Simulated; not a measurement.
Values are calculated unless marked as measured or tabulated.
Question: All-electron atom: the dubnium ion Db9+ in [Hg] 5f(5/2: 6, 7/2: 6) 6p(1/2: 2, 3/2: 2) (not the ground configuration). Level of theory: Dirac Kohn-Sham, BLYP, spin-unpolarised, spherical densities, finite nucleus; Fermi nuclear charge, rms radius 5.96 fm (estimated from 0.836 A^(1/3) + 0.57 fm) (a radial shooting solver on a logarithmic mesh with Libxc functionals). Some entries of the table are withheld. Estimate them.

orbital,occ.,eigenvalue (hartree),<r^2> (bohr^2),<1/r> (bohr^-1)
1s1/2,2,(1),0.0001759,159.1
2s1/2,2,-1171.465,0.002528,41.68
2p1/2,2,-1137.685,0.001673,41.91
2p3/2,4,-859.3791,0.002824,26.61
3s1/2,2,-311.5101,0.01652,14.85
3p1/2,2,-295.4078,(2),14.82
3p3/2,4,-229.1201,(3),10.75
3d3/2,4,-203.8542,0.01516,10.65
3d5/2,6,-191.6532,0.01671,9.962
4s1/2,2,-89.04963,0.07476,6.359
4p1/2,2,-81.37584,0.07315,6.264
4p3/2,4,-62.98591,0.09799,4.873
4d3/2,4,-50.94940,0.09427,4.704
4d5/2,6,-47.79018,0.1016,4.460
4f5/2,6,-31.93899,0.08950,(4)
4f7/2,8,-31.03637,0.09280,(5)
5s1/2,2,-25.13089,0.2973,2.917
5p1/2,2,(6),0.3126,2.810
5p3/2,4,(7),0.4171,2.273
5d3/2,4,-12.01940,0.4858,2.064
5d5/2,6,-11.28218,0.5249,1.966
6s1/2,2,-7.72224,1.258,1.293
6p1/2,2,-6.59178,1.440,1.196
5f5/2,6,-5.75307,0.7976,1.567
5f7/2,6,-5.61512,0.8311,1.531
6p3/2,2,-5.53511,1.924,0.9940

Answer: 
(1) 1s1/2 eigenvalue (hartree): -5924.928
(2) 3p1/2 <r^2> (bohr^2): 0.01457
(3) 3p3/2 <r^2> (bohr^2): 0.02056
(4) 4f5/2 <1/r> (bohr^-1): 4.235
(5) 4f7/2 <1/r> (bohr^-1): 4.143
(6) 5p1/2 eigenvalue (hartree): -21.84106
(7) 5p3/2 eigenvalue (hartree): -16.83876

Timing: the calculation behind this took 0.25 s (wall time) on one thread (processor not recorded).
